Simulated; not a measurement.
Gas-phase electronic energies from the program, PBE0-D4/def2-TZVP geometries. CBS: MP2 limit from def2 TZ/QZ plus the TZ coupled-cluster correction, frozen cores. This one scheme is used for every species. Functionals use def2-TZVPP. HSE06 is defined as in plane-wave codes. For Br outer-core shells are correlated without core-valence functions, which leaves a few kJ/mol of doubt a bond. Scalar relativity is left out up to krypton. Each species was taken in one conformer, which may not be the lowest.

Reaction (ligand exchange at the Si–Br bond): `Br[SiH]1CO1` + `SS` → `SS[SiH]1CO1` + HBr

| level | ΔE (kJ/mol) | difference from CCSD(T)/CBS |
| --- | --- | --- |
| PBE-D4 | 24.8 | -5.4 |
| B97M-V | 27.9 | -2.3 |
| r2SCANh-D4 | 30.1 | -0.1 |
| r2SCAN0-D4 | 31.2 | 1.0 |
| HSE06-D4 | 28.2 | -2.0 |
| r2SCANh | 31.8 | 1.6 |
| CAM-B3LYP | 34.8 | 4.6 |
| MP2/def2-SVP | 25.0 | -5.2 |
| CCSD(T)/def2-SVP | 23.6 | -6.6 |
| HF/CBS(def2) | 45.5 | 15.3 |
| CCSD(T)/CBS | 30.2 | 0 |

What do rigid-rotor, harmonic-oscillator terms from PBE0-D4/def2-TZVP frequencies (298.15 K, 1 bar) make of the CCSD(T)/CBS value? (Estimate.)

The calculation gave: ΔZPE = -5.0 kJ/mol, ΔH = +27.9 kJ/mol, ΔS = -13 J/(mol·K), ΔG = +31.7 kJ/mol.

Largest T1 diagnostic among the species: 0.014.

In def2-TZVPP, CCSD(T) changes the Hartree–Fock value by −16.7 kJ/mol (the triples alone add −3.5 kJ/mol) and MP2 changes it by −16.4 kJ/mol. Leaving LDA and LC-ωPBE aside and taking each functional with its dispersion term where it has one, the values, not all of them listed here, spread over 10.5 kJ/mol, from revPBE-D4 to B2PLYP. LDA lies −7.0 kJ/mol from PBE without D4. From BLYP to BHLYP (50 % exact exchange), in def2-TZVPP and without D4, ΔE moves by +3.6 kJ/mol.

CCSD(T)/CBS has its own doubt, a few kJ/mol and more with outer-core shells, so smaller differences from it don't rank the levels.

Wall times of runs on species here (2 to 9 atoms): revPBE-D4/def2-TZVPP single point (4 runs), 0.55 to 2.6 s each; LC-wPBE/def2-TZVPP single point (4 runs), 0.55 to 3.3 s each; CCSD(T)/def2-SVP single point (4 runs), 0.2 to 4.6 s each; r2SCANh-D4/def2-TZVPP single point (4 runs), 0.85 to 7.5 s each; PBE0-D4/def2-TZVP relaxation (4 runs), 2.5 to 49 s each; PBE0-D4/def2-TZVP vibrational analysis (4 runs), 3.5 s to 2.8 min each. They ran on 2 to 4 threads of various AMD EPYC and Arm Neoverse processors (where recorded). Some hosts were shared, so the times are rough. The program was a development build.
